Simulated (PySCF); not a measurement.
The same groups moved round the core (cyclohexane boryl+boryl). Gas-phase values, no solvent. One relaxed conformer stands for each flexible species; it need not be the lowest. Strings in code marks are SMILES.

The vertical ionisation energy (Delta-SCF) from two functionals at the same geometries (B3LYP-D3(BJ)/def2-SVP), both in PySCF: PBE-D3(BJ)/def2-TZVP and B3LYP-D3(BJ)/def2-TZVP. B3LYP has the VWN-RPA correlation part, as in Gaussian. Delta-SCF ions had no search for a lower state. 

```json
[
 {"species": "`C1CCCCC1(B)B`", "PBE-D3(BJ)/def2-TZVP (eV)": "9.34", "B3LYP-D3(BJ)/def2-TZVP (eV)": "9.70"},
 {"species": "`B[C@H]1CC[C@@H](B)CC1`", "PBE-D3(BJ)/def2-TZVP (eV)": "9.29", "B3LYP-D3(BJ)/def2-TZVP (eV)": "9.74"},
 {"species": "`[C@H]1(B)CC[C@H](B)CC1`", "PBE-D3(BJ)/def2-TZVP (eV)": "9.36", "B3LYP-D3(BJ)/def2-TZVP (eV)": "9.86"},
 {"species": "`B[C@@H]1CCC[C@@H](B)C1`", "PBE-D3(BJ)/def2-TZVP (eV)": "9.29", "B3LYP-D3(BJ)/def2-TZVP (eV)": "9.75"},
 {"species": "`B[C@@H]1CCC[C@H](B)C1`", "PBE-D3(BJ)/def2-TZVP (eV)": "9.15", "B3LYP-D3(BJ)/def2-TZVP (eV)": "9.58"},
 {"species": "`B[C@@H]1CCCC[C@@H]1B`", "PBE-D3(BJ)/def2-TZVP (eV)": "9.30", "B3LYP-D3(BJ)/def2-TZVP (eV)": "9.74"},
 {"species": "`B[C@@H]1CCCC[C@H]1B`", "PBE-D3(BJ)/def2-TZVP (eV)": "9.29", "B3LYP-D3(BJ)/def2-TZVP (eV)": "9.73"}
]
```

Over these rows, drawn at random from the members with no instability flagged (it was tested for open shells, ions and some series alone), PBE minus B3LYP-D3(BJ): mean -0.44 eV, from -0.50 eV to -0.36 eV.
